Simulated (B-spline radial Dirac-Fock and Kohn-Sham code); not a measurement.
**Ionisation of each subshell: Cm⁸⁰⁺**

System: curium as Cm⁸⁰⁺ in the configuration 1s2 2s2 2p6 3s2 3p4; nuclear rms radius 5.8153 fm (A = 247).

Input file task.json (cfg lists n, l and occupation; rrms is the nuclear radius in fm):

```json
{"items": [{
  "Z": 96,
  "q": 80,
  "cfg": [[1, 0, 2], [2, 0, 2], [2, 1, 6], [3, 0, 2], [3, 1, 4]],
  "A": 247,
  "rrms": 5.8153,
  "do": ["binding"]
}]}
```

Launch: `python xray_run.py task.json out`

Calculated with a radial finite-basis atomic code, using Dirac-Fock (average of configuration) total-energy differences with a finite nucleus, the Breit interaction including its frequency dependence, and self-energy and vacuum-polarisation corrections. The model has no electron correlation. Energies are counted from the vacuum level. Subshells whose hole state is unreliable or did not converge are left out.

All terms are in eV, carry their sign (relaxation lowers the binding energy) and add up to the binding energy; ⟨r⟩ is the mean radius of the orbital in the initial state.

```csv
subshell,−ε (Koopmans),relaxation,Gaunt,retardation,self-energy,vacuum polarisation,binding energy,⟨r⟩ (bohr)
K,136794.0,-39.49,-609.88,57.44,-407.81,108.49,135902.8,0.013
L1,32008.6,-7.92,-74.74,5.55,-70.34,18.11,31879.2,0.052
L2,31209.9,-11.10,-122.08,9.22,-8.25,2.56,31080.3,0.042
M1,12716.8,-0.91,-19.18,2.04,-18.87,4.85,12684.7,0.130
"M2,3",11553.2,-0.94,-22.84,4.57,-2.69,0.19,11531.5,0.137
```

For the deepest level, K (1s), the Breit terms make up -0.407 % of the binding energy, QED -0.220 % and orbital relaxation -0.029 %.

Going to the tabulated ground configuration of the next ion removes an electron from M2,3 (3p), computed at 11531.5 eV. NIST lists 11100 ± 150 eV as the ionisation energy of this species (theoretical), -431.46 eV from the computed value. Where a p, d or f shell is open in either ion the computed value averages over both j values and all terms, while the table refers to the lowest levels; that difference holds spin-orbit splitting (largest in heavy or highly charged ions), term energies where several electrons share open shells, and correlation, and it can reach 10 % or more.
